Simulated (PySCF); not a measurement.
ZrCl4(en): computed shieldings and shifts

ZrCl4(en), C2H8Cl4N2Zr, point group C2.

Bonds: Zr1-Cl2, Zr1-Cl3, Zr1-N4, Zr1-N7, Zr1-Cl16, Zr1-Cl17, N4-C5, C5-C6, C6-N7. N4 carries H8, H9; C5 carries H10, H11; C6 carries H12, H13; N7 carries H14, H15.

GIAO calculations in PySCF 2.14.0 with density-fitted response routines on the PBE0-D3(BJ)/def2-SVP structure: isolated species, scalar relativity only through the core potential, equivalent atoms averaged; basis pcSseg-1 (def2-TZVP on Zr).

**Question.** Give the isotropic shieldings (ppm) with PBE0, wB97X-D.

**Answer.** 
```json
{"atoms": "Cl16/Cl17", "environment": "chlorine bonded to Zr", "PBE0": "431", "wB97X-D": "459"}
{"atoms": "Cl2/Cl3", "environment": "chlorine bonded to Zr", "PBE0": "565", "wB97X-D": "598"}
{"atoms": "N4/N7", "environment": "nitrogen bonded to C, Zr, 2 H", "PBE0": "203.9", "wB97X-D": "206.5"}
{"atoms": "C5/C6", "environment": "carbon bonded to C, N, 2 H", "PBE0": "140.3", "wB97X-D": "140.8"}
{"atoms": "H10/H11/H12/H13", "environment": "hydrogen on a carbon bonded to C, N", "PBE0": "28.16", "wB97X-D": "28.33"}
{"atoms": "H8/H9/H14/H15", "environment": "hydrogen on a nitrogen bonded to C, Zr", "PBE0": "28.76", "wB97X-D": "28.95"}
{"atoms": "HOMO–LUMO gap (eV)", "environment": "–", "PBE0": "6.57", "wB97X-D": "10.11"}
```

**Question.** And the chemical shifts, against references computed in the same way?

**Answer.** 
| atoms | nucleus, reference | PBE0 | wB97X-D |
| --- | --- | --- | --- |
| Cl16/Cl17 | ³⁵Cl, HCl | 512 | 481 |
| Cl2/Cl3 | ³⁵Cl, HCl | 378 | 341 |
| N4/N7 | ¹⁵N, NH3 | 61.8 | 57.5 |
| C5/C6 | ¹³C, TMS | 44.1 | 43.8 |
| H10/H11/H12/H13 | ¹H, TMS | 3.11 | 3.05 |
| H8/H9/H14/H15 | ¹H, TMS | 2.51 | 2.43 |

**Question.** Which part of the shielding of Cl16/Cl17 depends on the functional?

**Answer.** Diamagnetic: PBE0 1149, wB97X-D 1149 ppm; paramagnetic: PBE0 -718, wB97X-D -691 ppm. The diamagnetic part, set mainly by inner electrons, hardly moves; the paramagnetic part goes with low-lying magnetically allowed excitations and carries the spread.

Zr is described by an effective core potential, so it has no shielding of its own here; spin–orbit effects on the atoms bonded to it, which can be large, are absent, and the values of these neighbours are rough. Experimental scales use liquid or dissolved standards, which lie at an offset from isolated NH3 (liquid NH3: subtract about 20 ppm).

Wall time of the runs with 17 atoms in the input: PBE0/pcSseg-1 Zr:def2-TZVP NMR shielding, 84 s; wB97X-D/pcSseg-1 Zr:def2-TZVP NMR shielding, 87 s. They ran on one thread of Arm Neoverse V2. The times give a sense of scale, and aren't a controlled comparison. The hosts were shared with other jobs, which can slow a run.
